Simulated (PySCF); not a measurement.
Calculated molecular-ion clusters (M+•, centroid m/z and relative intensity) of several compounds:

1. 116.0201 (100.0), 117.0208 (9.1), 118.0173 (3.6)
2. 153.9852 (100.0), 154.9855 (13.2), 155.9819 (11.8), 156.9821 (1.1), 157.9786 (0.5)
3. 174.0193 (100.0), 175.0199 (15.3), 176.0167 (7.6), 177.0174 (0.7)
4. 156.1077 (100.0), 157.1094 (13.6), 158.1058 (4.1), 159.1079 (0.3)

Lines and terms under 0.3 % are left out. Candidates, as SMILES:
A. `CS[C@H]([SiH3])[SiH2]P`
B. `FC1=CN([SiH3])N=C1`
C. `N#C[C@@H]1CCN[SiH2][Si@H]1P`
D. `C[C@H]1CCN([SiH3])N1C1CC1`

Q: Match clusters and compounds, and give each formula.

A: 
1 = B, C3H5FN2Si, monoisotopic mass of the neutral 116.0206 u; relative to that species, one 29Si gives 5.1 % at +1, one 13C gives 3.2 % at +1, one 15N gives 0.7 % at +1 and one 30Si gives 3.3 % at +2.
2 = A, C2H11PSSi2, monoisotopic mass of the neutral 153.9858 u; relative to that species, one 29Si gives 10.2 % at +1, one 13C gives 2.2 % at +1, one 33S gives 0.8 % at +1, one 30Si gives 6.7 % at +2 and one 34S gives 4.5 % at +2.
3 = C, C4H11N2PSi2, monoisotopic mass of the neutral 174.0198 u; relative to that species, one 29Si gives 10.2 % at +1, one 13C gives 4.3 % at +1, one 15N gives 0.7 % at +1 and one 30Si gives 6.7 % at +2.
4 = D, C7H16N2Si, monoisotopic mass of the neutral 156.1083 u; relative to that species, one 13C gives 7.6 % at +1, one 29Si gives 5.1 % at +1, one 15N gives 0.7 % at +1 and one 30Si gives 3.3 % at +2.

Q: What is the mean mass of the whole cluster 4, and how does it compare with the molar mass?

A: 156.301 u over all lines, faint ones too (the ion lacks one electron, 0.0005 u); standard atomic weights give 156.304 g/mol for C7H16N2Si.

Q: Give the exact less the nominal mass of each, in mDa.

A: C2H11PSSi2 -14.2, C3H5FN2Si +20.6, C4H11N2PSi2 +19.8, C7H16N2Si +108.3 (neutral, monoisotopic).

Abundances used (%; other tables differ somewhat): 12C 98.93, 13C 1.07; 14N 99.632, 15N 0.368; 28Si 92.2297, 29Si 4.6832, 30Si 3.0872; 1H 99.9885, 2H 0.0115; 32S 94.93, 33S 0.76, 34S 4.29, 36S 0.02.

Cost: 4 timed runs behind this (inputs of 12 to 26 atoms) needed 31 s to 10 min of wall time each, on one thread of Arm Neoverse N1 or Arm Neoverse V1. The hosts were shared, so the times are rough.
